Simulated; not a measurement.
The numbers below are computed, except where a source is named.
Fe, 26 electrons, occupied as [Ar] 3d6 4s2 (the NIST ground configuration). Level of theory: non-relativistic Kohn-Sham, PBE, spin-unpolarised, spherical densities, point nucleus (a radial shooting solver on a logarithmic mesh with Libxc functionals).

Normalised radial functions P(r) = r R(r), r in bohr:

```
   r/bohr * 1s, o 3p, + 3d (the largest magnitude, 3.7, reaches the edge; | marks zero, & curves that meet)
 0.003925                             &      *
 0.004533                             &       *
 0.005235                             &        *
 0.006046                             &         *
 0.006982                             &          *
 0.008064                             &           *
 0.009313                             &             *
  0.01076                             &              *
  0.01242                             &                *
  0.01423                             &                  *
  0.01643                             &                   *
  0.01898                             &                     *
  0.02192                             +o                      *
  0.02531                             +o                       *
  0.02924                             +o                        *
  0.03376                             +o                         *
  0.03899                             +o                         *
  0.04503                             + o                        *
  0.05159                             + o                       *
  0.05958                             + o                     *
  0.06881                             +  o                  *
  0.07947                             +  o                *
  0.09178                             +   o            *
    0.106                             |+  o        *
   0.1224                             |+  o     *
   0.1414                             |+  o  *
   0.1633                             |+  o*
    0.187                             | +*o
    0.216                             | &o
   0.2495                             |*o+
   0.2881                             &   +
   0.3327                            o*   +
   0.3843                          o  *    +
   0.4438                        o    *     +
   0.5125                      o      *     +
   0.5919                     o       *      +
   0.6781                     o       *      +
   0.7832                     o       *      +
   0.9045                     o       *     +
    1.045                      o      *     +
    1.206                        o    *    +
    1.393                         o   *    +
    1.609                          o  *   +
    1.858                           o *  +
    2.146                            o*  +
    2.459                            o* +
    2.839                             &+
    3.279                             &+
    3.787                             &+
    4.374                             &
    5.051                             &
    5.833                             &
    6.737                             &
     7.78                             &
    8.914                             &
    10.29                             &
    11.89                             &
    13.73                             &
    15.86                             &
```

1s: eigenvalue -6933.2 eV, 0 radial nodes, <r> = 0.0591 bohr, 90 % of the charge inside 0.105 bohr. 3p: eigenvalue -59.631 eV, 1 radial node at r = 0.299 bohr, <r> = 0.861 bohr, 90 % of the charge inside 1.33 bohr. 3d: eigenvalue -7.776 eV, 0 radial nodes, <r> = 1.13 bohr, 90 % of the charge inside 2.00 bohr.

The calculation behind this took 0.13 s of wall time on one thread of Arm Neoverse N1. The host was shared with other jobs, which can slow a run.
